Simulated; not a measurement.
```xyz
11

O     0.4941    1.3016    1.7041
Ge    0.4895    0.4165    0.1686
O     2.0556    0.6922   -0.5910
C    -0.5456   -1.1694   -0.1234
C    -1.0379    0.1086   -0.9228
H     0.0995    0.7859    2.4114
H     2.7385    0.8109    0.0751
H    -0.1353   -1.9696   -0.7317
H    -1.2293   -1.5393    0.6352
H    -2.0039    0.5036   -0.6243
H    -0.9252    0.0590   -2.0013
```

Charge 0, multiplicity 1.

(1) List the r2SCAN/def2-TZVPP orbital energies in eV. (Best estimate.)

## Answers

(1) The program gave: Occupied: -10834.62, -1349.62, -1199.68, -1199.67, -1199.64, -515.98, -515.87, -273.17, -273.16, -167.95, -117.69, -117.63, -117.61, -31.21, -31.06, -30.96, -30.90, -30.89, -26.23, -25.64, -20.05, -15.42, -14.10, -12.69, -11.75, -11.43, -9.87, -9.22, -9.01, -8.26, -8.08, -7.57, -5.49. Lowest empty: -0.80, 0.69, 1.39, 1.67, 1.87, 2.17, 2.72, 3.62.
